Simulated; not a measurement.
Values are calculated unless marked as measured or tabulated.
All-electron atom: Md10+ in [Hg] 5f7 6p4 (not the ground configuration).

Code: a radial shooting solver on a logarithmic mesh with Libxc functionals. Model: scalar-relativistic Kohn-Sham, r2SCAN, spin-polarised, spherical densities, finite nucleus; open shells are filled with parallel spins first (spin-orbit coupling, left out, can overturn this in heavy ions); meta-GGA in the generalised Kohn-Sham scheme; Fermi nuclear charge, rms radius 5.89 fm (estimated from 0.836 A^(1/3) + 0.57 fm).

Energy parts (hartree):
part                       energy
total                 -35585.4183
kinetic                43734.8332
electron-nucleus      -91238.5302
Hartree                12472.6547
exchange-correlation    -554.3760

Orbitals (lengths in bohr, moments of r in powers of bohr):
[
 {"orbital": "1s up", "occ.": "1", "eigenvalue (hartree)": "-5385.334", "<r^4>": "1.171e-07", "<1/r>": "146.7"},
 {"orbital": "1s down", "occ.": "1", "eigenvalue (hartree)": "-5385.325", "<r^4>": "1.171e-07", "<1/r>": "146.7"},
 {"orbital": "2s up", "occ.": "1", "eigenvalue (hartree)": "-1051.700", "<r^4>": "0.00001525", "<1/r>": "34.68"},
 {"orbital": "2s down", "occ.": "1", "eigenvalue (hartree)": "-1051.698", "<r^4>": "0.00001525", "<1/r>": "34.68"},
 {"orbital": "2p up", "occ.": "3", "eigenvalue (hartree)": "-842.5399", "<r^4>": "0.00001548", "<1/r>": "27.27"},
 {"orbital": "2p down", "occ.": "3", "eigenvalue (hartree)": "-842.5338", "<r^4>": "0.00001548", "<1/r>": "27.27"},
 {"orbital": "3s up", "occ.": "1", "eigenvalue (hartree)": "-278.7447", "<r^4>": "0.0005356", "<1/r>": "12.65"},
 {"orbital": "3s down", "occ.": "1", "eigenvalue (hartree)": "-278.6677", "<r^4>": "0.0005353", "<1/r>": "12.66"},
 {"orbital": "3p up", "occ.": "3", "eigenvalue (hartree)": "-221.7401", "<r^4>": "0.0006938", "<1/r>": "10.61"},
 {"orbital": "3p down", "occ.": "3", "eigenvalue (hartree)": "-221.6570", "<r^4>": "0.0006936", "<1/r>": "10.61"},
 {"orbital": "3d up", "occ.": "5", "eigenvalue (hartree)": "-179.1443", "<r^4>": "0.0005454", "<1/r>": "9.709"},
 {"orbital": "3d down", "occ.": "5", "eigenvalue (hartree)": "-179.0791", "<r^4>": "0.0005450", "<1/r>": "9.711"},
 {"orbital": "4s up", "occ.": "1", "eigenvalue (hartree)": "-79.81375", "<r^4>": "0.01030", "<1/r>": "5.546"},
 {"orbital": "4s down", "occ.": "1", "eigenvalue (hartree)": "-79.77415", "<r^4>": "0.01031", "<1/r>": "5.541"},
 {"orbital": "4p up", "occ.": "3", "eigenvalue (hartree)": "-61.20497", "<r^4>": "0.01509", "<1/r>": "4.751"},
 {"orbital": "4p down", "occ.": "3", "eigenvalue (hartree)": "-61.17930", "<r^4>": "0.01508", "<1/r>": "4.748"},
 {"orbital": "4d up", "occ.": "5", "eigenvalue (hartree)": "-44.89224", "<r^4>": "0.01854", "<1/r>": "4.279"},
 {"orbital": "4d down", "occ.": "5", "eigenvalue (hartree)": "-44.85863", "<r^4>": "0.01849", "<1/r>": "4.278"},
 {"orbital": "4f up", "occ.": "7", "eigenvalue (hartree)": "-28.55298", "<r^4>": "0.01861", "<1/r>": "3.936"},
 {"orbital": "4f down", "occ.": "7", "eigenvalue (hartree)": "-28.48501", "<r^4>": "0.01850", "<1/r>": "3.935"},
 {"orbital": "5s up", "occ.": "1", "eigenvalue (hartree)": "-23.46683", "<r^4>": "0.1659", "<1/r>": "2.562"},
 {"orbital": "5s down", "occ.": "1", "eigenvalue (hartree)": "-23.25216", "<r^4>": "0.1635", "<1/r>": "2.577"},
 {"orbital": "5p up", "occ.": "3", "eigenvalue (hartree)": "-17.48788", "<r^4>": "0.2753", "<1/r>": "2.185"},
 {"orbital": "5p down", "occ.": "3", "eigenvalue (hartree)": "-17.21357", "<r^4>": "0.2713", "<1/r>": "2.198"},
 {"orbital": "5d up", "occ.": "5", "eigenvalue (hartree)": "-11.78022", "<r^4>": "0.4840", "<1/r>": "1.866"},
 {"orbital": "5d down", "occ.": "5", "eigenvalue (hartree)": "-11.46675", "<r^4>": "0.4788", "<1/r>": "1.876"},
 {"orbital": "5f up", "occ.": "7", "eigenvalue (hartree)": "-6.35689", "<r^4>": "1.274", "<1/r>": "1.462"},
 {"orbital": "5f down", "occ.": "0", "eigenvalue (hartree)": "-6.02502", "<r^4>": "1.317", "<1/r>": "1.463"},
 {"orbital": "6s up", "occ.": "1", "eigenvalue (hartree)": "-8.11846", "<r^4>": "2.616", "<1/r>": "1.208"},
 {"orbital": "6s down", "occ.": "1", "eigenvalue (hartree)": "-7.80772", "<r^4>": "2.721", "<1/r>": "1.196"},
 {"orbital": "6p up", "occ.": "3", "eigenvalue (hartree)": "-6.32035", "<r^4>": "4.712", "<1/r>": "1.017"},
 {"orbital": "6p down", "occ.": "1", "eigenvalue (hartree)": "-6.05500", "<r^4>": "5.015", "<1/r>": "0.9987"}
]

The highest occupied level is 6p down at -164.76 eV. The electron density at the nucleus is 1.496e+07 e/bohr^3 (large components only). The density falls to 0.001 e/bohr^3 at r = 2.58 bohr. Spin moment in Bohr magnetons: 9. The spin density at the nucleus is -130.9 e/bohr^3 (1s -13.8, 2s 2.0, 3s -78.6, 4s 120.1, 5s -263.8, 6s 103.1).

Time and hardware: the calculation behind this took 0.59 s (wall time) on one thread (processor not recorded).
